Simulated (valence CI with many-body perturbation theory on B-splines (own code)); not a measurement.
Results of a calculation; reference values are marked as such.
# Level structure of Fm27+

Level of theory: valence CI with perturbative core correlation (CI+MBPT): five valence electrons over a frozen Dirac-Fock core [Xe] 4f14, radial functions for each j: 7 s, 7 p, 8 d, 6 f, 4 g, 1 h, with the one-electron correlation potential Σ1, the two-electron term Σ2, the three-electron term Σ3, Breit, model QED; selected CI, second order for the rest (own B-spline code, finite nucleus).

The last digits are not significant, and no measured levels were compared; by estimate large intervals hold to a few tenths of a per cent, small ones and those within an open d or f shell to about a per cent. Among the levels kept, up to 300 cm⁻¹ of a level comes from second order outside the variational space, and about a tenth of that is noise between levels of different J, which matters for small intervals. Only levels of the ground parity were solved; by the run's estimate the other parity begins above the list, which can be wrong where configurations are misplaced.

Levels 1 to 32 of 32, with energies above the lowest level, (5d3/2^4 5d5/2) J=5/2. "Leading %" is the weight of the configuration and term that name the level; weights of strongly mixed levels are sums over their largest components and can fall short. In the jj column 3d3/2^4 stands for four electrons in 3d with j = 3/2.

| No. | Configuration | Term | J | E (cm⁻¹) | Leading % | g | Second component | Leading jj |
| --- | --- | --- | --- | --- | --- | --- | --- | --- |
| 1 | 5d5 | 4P | 5/2 | 0 | 25 | 1.287 | 25 % 5d5 2D | 5d3/2^4 5d5/2 (97 %) |
| 2 | 5d5 | 6S | 5/2 | 120530 | 35 | 1.344 | 22 % 5d5 2F | 5d3/2^3 5d5/2^2 (94 %) |
| 3 | 5d5 | 4G | 7/2 | 145200 | 32 | 1.173 | 24 % 5d5 2F | 5d3/2^3 5d5/2^2 (99 %) |
| 4 | 5d5 | 4D | 3/2 | 148160 | 39 | 1.157 | 27 % 5d5 4P | 5d3/2^3 5d5/2^2 (98 %) |
| 5 | 5d5 | 2H | 11/2 | 151260 | 44 | 1.107 | 32 % 5d5 4G | 5d3/2^3 5d5/2^2 (99 %) |
| 6 | 5d5 | 2G | 9/2 | 159820 | 32 | 1.140 | 26 % 5d5 4G | 5d3/2^3 5d5/2^2 (98 %) |
| 7 | 5d5 | 2D | 5/2 | 166240 | 34 | 1.131 | 26 % 5d5 4D | 5d3/2^3 5d5/2^2 (96 %) |
| 8 | 5d5 | 4P | 1/2 | 172710 | 39 | 1.767 | 32 % 5d5 2S | 5d3/2^3 5d5/2^2 (93 %) |
| 9 | 5d5 | 2F | 7/2 | 175420 | 40 | 1.071 | 35 % 5d5 2G | 5d3/2^3 5d5/2^2 (98 %) |
| 10 | 5d5 | 2D | 3/2 | 209500 | 62 | 0.798 | 20 % 5d5 4F | 5d3/2^3 5d5/2^2 (93 %) |
| 11 | 5d5 | 6S | 5/2 | 264190 | 35 | 1.322 | 26 % 5d5 2D | 5d3/2^2 5d5/2^3 (93 %) |
| 12 | 5d5 | 4D | 7/2 | 282150 | 52 | 1.217 | 42 % 5d5 4G | 5d3/2^2 5d5/2^3 (99 %) |
| 13 | 5d5 | 4G | 11/2 | 286210 | 50 | 1.096 | 49 % 5d5 2I | 5d3/2^2 5d5/2^3 (99 %) |
| 14 | 5d5 | 4G | 9/2 | 288900 | 62 | 1.149 | 35 % 5d5 2G | 5d3/2^2 5d5/2^3 (98 %) |
| 15 | 5d5 | 4D | 1/2 | 294910 | 78 | 0.465 | 18 % 5d5 2S | 5d3/2^2 5d5/2^3 (98 %) |
| 16 | 5d5 | 2I | 13/2 | 299320 | 100 | 1.074 |  | 5d3/2^2 5d5/2^3 (100 %) |
| 17 | 5d5 | 4P | 3/2 | 300400 | 53 | 1.173 | 35 % 5d5 4F | 5d3/2^2 5d5/2^3 (98 %) |
| 18 | 5d5 | 2F | 5/2 | 301970 | 42 | 1.020 | 32 % 5d5 4D | 5d3/2^2 5d5/2^3 (98 %) |
| 19 | 5d5 | 2H | 9/2 | 315670 | 52 | 1.111 | 48 % 5d5 4F | 5d3/2^2 5d5/2^3 (99 %) |
| 20 | 5d5 | 2G | 7/2 | 319020 | 61 | 0.990 | 35 % 5d5 2F | 5d3/2^2 5d5/2^3 (99 %) |
| 21 | 5d5 | 4F | 5/2 | 321290 | 65 | 1.055 | 26 % 5d5 2D | 5d3/2^2 5d5/2^3 (98 %) |
| 22 | 5d5 | 2D | 3/2 | 322590 | 84 | 0.865 | 14 % 5d5 4D | 5d3/2^2 5d5/2^3 (93 %) |
| 23 | 5d5 | 4P | 1/2 | 334130 | 46 | 1.763 | 40 % 5d5 2P | 5d3/2^2 5d5/2^3 (89 %) |
| 24 | 5d5 | 2G | 7/2 | 336700 | 47 | 1.038 | 33 % 5d5 2F | 5d3/2^2 5d5/2^3 (97 %) |
| 25 | 5d5 | 2G | 9/2 | 353510 | 79 | 1.106 | 11 % 5d5 2H | 5d3/2^2 5d5/2^3 (98 %) |
| 26 | 5d5 | 2P | 3/2 | 380270 | 74 | 1.188 | 23 % 5d5 2D | 5d3/2^2 5d5/2^3 (98 %) |
| 27 | 5d5 | 2D | 5/2 | 389240 | 79 | 1.191 | 10 % 5d5 4D | 5d3/2^2 5d5/2^3 (94 %) |
| 28 | 5d5 | 4P | 5/2 | 430120 | 34 | 1.241 | 27 % 5d5 2F | 5d3/2 5d5/2^4 (96 %) |
| 29 | 5d5 | 2F | 7/2 | 448870 | 29 | 1.190 | 27 % 5d5 4F | 5d3/2 5d5/2^4 (99 %) |
| 30 | 5d5 | 4D | 3/2 | 453700 | 31 | 1.005 | 29 % 5d5 2D | 5d3/2 5d5/2^4 (98 %) |
| 31 | 5d5 | 2H | 11/2 | 455280 | 55 | 1.077 | 26 % 5d5 2I | 5d3/2 5d5/2^4 (99 %) |
| 32 | 5d5 | 2G | 9/2 | 466870 | 52 | 1.120 | 19 % 5d5 4F | 5d3/2 5d5/2^4 (97 %) |

The ionisation energy to 5d4 3P_0 of the next ion comes out as 783.62 eV (NIST: 782 ± 4 eV (theoretical)). All 32 levels together are meant to be complete up to 474140 cm⁻¹.

Cost: the run behind this took 4.8 min on one thread of Arm Neoverse N1. The host was shared with other jobs.
